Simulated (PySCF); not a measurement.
# Electric field gradients of [RuCp(CO)2(NCH)]+, [C8H6NO2Ru]+

Bonds: Ru1-C2, Ru1-C3, Ru1-C4, Ru1-C5, Ru1-C6, Ru1-C12, Ru1-C14, Ru1-N16, C2-C3, C2-C6, C3-C4, C4-C5, C5-C6, C12-O13, C14-O15, N16-C17. C2 carries H7; C3 carries H8; C4 carries H9; C5 carries H10; C6 carries H11; C17 carries H18.

Total charge +1.

[PySCF integrals, density fitting: field gradients with picture change; PBE0/pcSseg-1 (x2c-TZVPall-2c with s functions decontracted on Ru), spin–orbit X2C-1e with SNSO screening, isolated molecule, Gaussian nuclear model, structure from PBE0-D3(BJ)/def2-SVP]

Quadrupole moments (barn): 17O -0.02558, 14N 0.02044.

(1) Give Vzz, the asymmetry η and eQq/h.

(2) What do the heavy atoms' gradients become without picture change?

Answers

(1) 
| nucleus | atoms | Vzz (au) | η | eQq/h (MHz) |
| --- | --- | --- | --- | --- |
| 17O | O13/O15 | -0.297 | 0.41 | 1.78 |
| 14N | N16 | -0.510 | 0.03 | -2.45 |

(2) 
| atoms | with picture change | without |
| --- | --- | --- |
| Ru1 | 1.538 | 1.528 |

Vzz in au. Without picture change the untransformed operator acts on decoupled orbitals, whose amplitude near the nucleus is too large, though p and d parts of opposite sign can make the total fall.

Run time: the PySCF run behind this (18 atoms in its input) took 13 min of wall time on one thread of Arm Neoverse V2, with a peak memory of 2.3 GiB. The host was shared with other jobs.
